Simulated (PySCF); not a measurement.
Here is a job for PySCF. It treats the iodomethyl cation with its C–I bond stretched far beyond equilibrium, as a singlet; the singlet is imposed, not shown to be the ground state at this geometry.
```python
from pyscf import gto, scf, mcscf, mrpt
import numpy

mol = gto.Mole()
mol.atom = '''
    C    -1.700348    0.012040   -0.011793
    I     1.859570   -0.013168    0.012897
    H    -2.242784    0.959716   -0.040382
    H    -2.256494   -0.927857    0.009178
'''
mol.basis = 'def2-svp'
mol.ecp = {'I': 'def2-svp'}
mol.charge = 1
mol.spin = 0
mol.verbose = 3
mol.build()

mf = scf.RHF(mol)
mf.kernel()
mc = mcscf.CASSCF(mf, 2, 2)
mc.fix_spin_(ss=0.0)
mc.kernel()
occ = numpy.linalg.eigvalsh(mc.fcisolver.make_rdm1(mc.ci, mc.ncas, mc.nelecas))[::-1]
ss = mc.fcisolver.spin_square(mc.ci, mc.ncas, mc.nelecas)[0]
print('natural occupations', occ.round(4), ' <S^2>', round(ss, 4))
e2 = mrpt.NEVPT(mc).kernel()
print('E(NEVPT2) = %.10f' % (mc.e_tot + e2))
```

What does this run give for the NEVPT2 correction, SCF-reference HOMO-LUMO gap, SCF-reference Mulliken (on the basis functions themselves) charges in atom order, nuclear repulsion energy, natural occupations of the active orbitals, SCF-reference HOMO energy?


The NEVPT2 correction is -0.2013 Eh. The SCF-reference HOMO-LUMO gap is 7.10 eV and the SCF-reference Mulliken (on the basis functions themselves) charges in atom order comes out as C1 -0.01, I2 0.67, H3 0.17, H4 0.17. The nuclear repulsion energy is 34.6650 Eh. The natural occupations of the active orbitals comes out as 1.54, 0.46 and the SCF-reference HOMO energy comes out as -16.20 eV.
